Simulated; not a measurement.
Abridged output of a molecular run:

```
Functional definition: HF
  name "HF"
  cite "Fock, Z. Phys. 61, 126 (1930) doi:10.1007/BF01340294"
  parent pbe
  exchange = exact_x
  correlation = 0
1030 factors; integrals over basis functions are off by at most 6.9e-4 eV
mean field evaluation 1: about -71091.4295 eV, gradient 3.7e1 eV
mean field evaluation 2: about -71091.6209 eV, gradient 3.7e1 eV
mean field evaluation 4: about -71094.2902 eV, gradient 3.2e0 eV
mean field evaluation 8: about -71094.3359 eV, gradient 3.7e-1 eV
mean field -71094.33651679 eV, -2612.6686775199 hartree, gradient 5.3e-6 eV, S^2 0.000000; 0 other end points of the search recorded, 0 dependent functions left out
12 core orbitals not correlated: weight in the atoms' cores, before any rotation towards them, 1.000 or more for the frozen orbitals, at most 0.000 for the correlated occupied ones
reference -71094.33651679 eV, -2612.6686775199 hartree; 17, 17 occupied and 126, 126 virtual orbitals, 1030 factors
second order -24.62544272 eV of doubles, -0.00000000 eV of singles
cycle   1  -23.93387279 eV  change    6.9e-1 eV  update   1.2e-1
cycle   2  -24.56311434 eV  change   -6.3e-1 eV  update   4.0e-2
cycle   3  -24.70767231 eV  change   -1.4e-1 eV  update   2.1e-2
cycle   4  -24.67927580 eV  change    2.8e-2 eV  update   6.9e-3
cycle   5  -24.67625944 eV  change    3.0e-3 eV  update   3.6e-3
cycle   6  -24.67891177 eV  change   -2.7e-3 eV  update   1.2e-3
cycle   7  -24.67837780 eV  change    5.3e-4 eV  update   7.3e-4
cycle   8  -24.67828631 eV  change    9.1e-5 eV  update   2.0e-4
cycle   9  -24.67850492 eV  change   -2.2e-4 eV  update   8.8e-5
cycle  10  -24.67851466 eV  change   -9.7e-6 eV  update   2.3e-5
perturbative correction -1.02049094 eV, -0.0375023503 hartree
Total energy: -71120.03552239 eV, -2613.6130985563 hartree
```

Its atoms:

Cartesian coordinates in Å:
```
O 0.763 -0.717 -0.081
C -0.224 0.072 0.267
F -0.594 -0.243 1.480
Se -0.970 1.359 -0.687
H 1.025 -0.471 -0.979
```

(1) Which basis set was used?
A. def2-SVP
B. def2-SVPD
C. def2-TZVPPD
D. def2-TZVPP

(2) Write the keys of the input that set method, charge and spin (a neutral closed shell needs none for the last two).

Answers

(1) D. It gives 155 functions.

(2) 
```yaml
correlation: {method: ccsd_t}
```

Wall times of runs on this molecule (5 atoms): CCSD(T)/def2-SVP single point, 3.9 s; CCSD(T)/def2-TZVPP single point, 58 s. They ran on 2 threads of Arm Neoverse V1. The hosts were shared, and the program was a development build.
